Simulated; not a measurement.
The numbers below are computed, except where a source is named.
Isoelectronic series with 3 electrons, all held in the configuration [He] 2s1, which need not be the ground one along the series. Level of theory: Dirac Kohn-Sham, PBE, spin-unpolarised, spherical densities, point nucleus (a radial shooting solver on a logarithmic mesh with Libxc functionals). Total energies (hartree) and orbital eigenvalues (hartree):

| ion | E (hartree) | 2s1/2 | 1s1/2 |
|---|---|---|---|
| Pb79+ | -8324.4690 | -912.2709 | -3631.460 |
| Fr84+ | -9531.6606 | -1050.158 | -4159.410 |
| U89+ | -10862.5358 | -1203.380 | -4740.927 |
| Bk94+ | -12333.8575 | -1374.244 | -5383.087 |
| No99+ | -13967.8334 | -1565.821 | -6095.245 |
| Bh104+ | -15794.9180 | -1782.340 | -6890.204 |
| Cn109+ | -17858.8241 | -2029.900 | -7786.296 |
| Ts114+ | -20226.3538 | -2317.868 | -8811.454 |

Timing: 8 timed runs behind this took 0.02 s of wall time each, on one thread (processor not recorded).
